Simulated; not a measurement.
The same substitution along the group B, Al, In.

Computed with an electronic-structure code on PBE0-D4/def2-TZVP structures; ΔE is electronic, products minus reactants. CBS: MP2 limit from def2 TZ/QZ plus the TZ coupled-cluster correction, frozen cores. This one scheme is used for every species. def2 core potentials past Kr. For In, Se outer-core shells are correlated without core-valence functions, which leaves a few kJ/mol of doubt a bond. Scalar relativity is left out up to krypton. Each species was taken in one conformer, which may not be the lowest.

(1) Order these by ΔE at CCSD(T)/CBS, lowest first. (Estimate.)
A. `O[C]1([AlH2])CC1` + H₂Se → `OC1([SeH])CC1` + `[AlH3]`
B. `BC1(O)CC1` + H₂Se → `OC1([SeH])CC1` + BH₃
C. `O[C]1([InH2])CC1` + H₂Se → `OC1([SeH])CC1` + `[InH3]`

Largest T1 diagnostic: 0.014, for `[InH3]`.

Results:

(1) C (+0.05 eV), A (+0.27 eV), B (+0.69 eV).

Wall times of runs on species here: PBE0-D4/def2-TZVP relaxation (8 runs), 1.1 to 40 s each. They ran on 2 to 4 threads of various AMD EPYC, Arm Neoverse and Intel Xeon processors (where recorded). Some shared hosts; development build.
